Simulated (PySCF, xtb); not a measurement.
(E)-1-chloro-2-fluoroprop-1-ene (C3H4ClF), SMILES C/C(F)=C\Cl.

xtb 6.7.1 with GFN2-xTB at its own geometry gives an orbital gap of 4.60 eV and a dipole moment of 1.10 D.

Geometry: PBE-D3(BJ)/def2-SVP.

**Question.** What does r2SCAN/def2-TZVP (PySCF) give? (An estimate is asked for; the answer gives what the named calculation found.)

**Answer.** gap 5.25 eV (levels -6.07 and -0.83 eV), dipole 0.97 D.
